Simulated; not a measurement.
The mendelevium ion Md88+, 13 electrons, occupied as [Ne] 3s2 3p1 (the NIST ground configuration).

Calculated with a radial shooting solver on a logarithmic mesh with Libxc functionals: scalar-relativistic Kohn-Sham, PBE, spin-polarised, spherical densities, finite nucleus; open shells are filled with parallel spins first (spin-orbit coupling, left out, can overturn this in heavy ions); Fermi nuclear charge, rms radius 5.89 fm (estimated from 0.836 A^(1/3) + 0.57 fm).

Energy parts (Ry):
| part | energy |
|---|---|
| total | -48376.4807 |
| kinetic | 63714.8737 |
| electron-nucleus | -114711.5202 |
| Hartree | 3082.5248 |
| exchange-correlation | -462.3589 |

Orbitals (lengths in bohr, moments of r in powers of bohr; r(max) is where P^2 peaks):
orbital  occ.  eigenvalue (Ry)      <r>       <r^4>    r(max)      <r^2>
1s up       1        -11425.60  0.01180   1.167e-07  0.006774  0.0001985
1s down     1        -11425.16  0.01180   1.167e-07  0.006774  0.0001985
2s up       1        -2734.573  0.04902  0.00001450   0.04133   0.002869
2s down     1        -2734.225  0.04902  0.00001449   0.04133   0.002869
2p up       3        -2319.073  0.04683  0.00001434   0.03629   0.002688
2p down     3        -2318.603  0.04683  0.00001433   0.03630   0.002687
3s up       1        -1105.277   0.1201   0.0004030    0.1136    0.01651
3s down     1        -1103.572   0.1201   0.0004035    0.1136    0.01652
3p up       1        -986.2366   0.1234   0.0004744    0.1168    0.01766
3p down     0        -984.5555   0.1235   0.0004752    0.1168    0.01767
3d up       0        -916.7933   0.1105   0.0003248   0.09389    0.01406
3d down     0        -915.3979   0.1105   0.0003247   0.09376    0.01405
4s up       0        -587.0073   0.2253    0.004526    0.2276    0.05730
4s down     0        -586.2780   0.2254    0.004535    0.2276    0.05735

The highest occupied level is 3p up at -13418.4 eV. The density falls to 0.001 e/bohr^3 at r = 0.38 bohr.

Time and hardware: the calculation behind this needed 0.11 s of wall time on one thread (processor not recorded).
